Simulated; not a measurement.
# A rate constant, worked out

An elementary step of Si2NH7S, singlet (Si₂NH₇S ([NH2][SiH]([SiH3])[SH]) → Si₂NH₅ ([NH][SiH][SiH3]) + H₂S; Si–S, N–H broken or loosened, S–H formed or tightened). The start structure is the reactant molecule, and the electronic barrier above it is 2.964 eV by CCSD(T) at an estimated basis limit (MP2 extrapolated from triple and quadruple zeta, plus CCSD(T) − MP2 in triple zeta). Basis: def2-TZVPP and def2-QZVPP; cores frozen in the correlated methods. Extrapolation: Hartree–Fock as exp(−7.88 √X), correlation as X^−2.97. Harmonic wavenumbers at PBE0-D4/def2-TZVP, in cm⁻¹:

Start: 96, 104, 147, 176, 234, 286, 352, 402, 497, 502, 522, 670, 754, 837, 839, 882, 902, 935, 939, 1573, 2175, 2201, 2217, 2231, 2706, 3599, 3699.

Saddle: 552i, 97, 109, 156, 195, 273, 368, 413, 455, 503, 517, 536, 629, 693, 808, 874, 932, 935, 1068, 1185, 1745, 2138, 2211, 2223, 2229, 2710, 3615.

(1) Work out the transition-state-theory rate constant at 800 K from these numbers alone (harmonic vibrations; rotation, path degeneracy and anharmonicity left out), and the Wigner tunnelling factor. Use 1 cm⁻¹ = 1.2398 × 10⁻⁴ eV and k_B = 8.617 × 10⁻⁵ eV/K.

T1 diagnostic: at most 0.017.

## Answers

(1) Zero-point energies, half the sums: start 30477/2 cm⁻¹ = 1.8893 eV; saddle, real modes only, 27617/2 cm⁻¹ = 1.7120 eV.
Barrier with zero-point energy: 2.964 + 1.7120 − 1.8893 = 2.7867 eV.
k_BT = 0.06894 eV, so the barrier is 40.42 k_BT.
Vibrational partition functions from the zero-point level, ln q = −Σ ln(1 − exp(−hν/k_BT)): start 13.479, saddle 12.641.
k = (k_BT/h) exp(ln q‡ − ln q) exp(−E0/k_BT), with log₁₀(k_BT/h in s⁻¹) = 13.22: log₁₀ k = 13.22 + (-0.838 − 40.42)/2.3026 = -4.70, so k ≈ 2 × 10^(-5) s⁻¹.
Wigner factor: 1 + (hν‡/k_BT)²/24 = 1 + (0.99)²/24 = 1.04. A change of 1 kcal/mol (0.043 eV) in the barrier would change k by a factor of 1.9 at this temperature.

Labels in which every atom is bracketed show which atoms are joined, not bond orders.

For scale, one of the runs: CCSD(T)/def2-TZVPP, 255 basis functions (an equivalent command: `dft run in.yaml --threads 4`). Time: 62 s of wall clock on 4 CPU threads; the host was shared. Peak host memory: 5.1 GiB.
